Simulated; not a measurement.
Program: an electronic-structure code.

Input file:

```yaml
accuracy: low
crystal:
  lattice:
    - [7.14, 0.0, 0.0]
    - [-3.57, 6.183421, 0.0]
    - [0.0, 0.0, 14.9]
  atoms:
    - { symbol: Pt, position: [0.01894037, 0.01612254, 0.14153049] }
    - { symbol: S, position: [0.35083319, 0.14959271, 0.23324116] }
    - { symbol: S, position: [0.17614716, 0.35564678, 0.06777134] }
    - { symbol: Pt, position: [0.01251827, 0.5015416, 0.15030682] }
    - { symbol: S, position: [0.3414917, 0.66912775, 0.22003033] }
    - { symbol: S, position: [0.17865233, 0.83498192, 0.0537484] }
    - { symbol: Pt, position: [0.4981625, -0.00914008, 0.14170719] }
    - { symbol: S, position: [0.83398117, 0.15881994, 0.23410286] }
    - { symbol: S, position: [0.68768762, 0.32761307, 0.0717355] }
    - { symbol: Pt, position: [0.49570828, 0.47792961, 0.14456572] }
    - { symbol: S, position: [0.83642703, 0.65665835, 0.21366791] }
    - { symbol: S, position: [0.66531888, 0.8288465, 0.0674742] }
    - { symbol: C, position: [0.3155939, 1.0897676, 0.58442964] }
    - { symbol: O, position: [0.24162284, 1.17697763, 0.62217766] }
basis:
  ecutwfc: 420.0
kpoints:
  mp_grid: { grid: [2, 2, 1] }
hamiltonian:
  xc: pbe
  dispersion: d3bj
scf:
  occupations: { method: fermi_dirac, width: 0.05 }
  lower_state_search: "off"
  max_iter: 86
md:
  timestep: 1
  n_steps: 25
  ensemble: nve
  temperature: 1800.0
  initial_velocities: maxwell_boltzmann
  seed: 915645
  temperature_schedule: [{ n_steps: 10, end_temperature: 100.0 }]
```

Run as:

```bash
$ dft run input.yaml --threads 2 --pin off --max-ram 5120MiB --backend cpu --events-out ev --progress --plain --runs-dir out
```

Task: Does this input run?

Result: The input was rejected before any iteration.

```
Error: invalid value for `md.temperature_schedule`: only applies to ensemble: nvt_langevin, nvt_nose_hoover or npt_langevin, whose set-point it moves — drop it or switch ensemble
```

Cost: the PBE-D3(BJ) dynamics run behind this (14 atoms in its input) lasted 0.12 s of wall time on 2 threads of Intel Xeon Platinum 8259CL (Skylake/Cascade Lake), with a peak memory of 0.12 GiB. The host was shared, so the time is rough. The program was a development build.
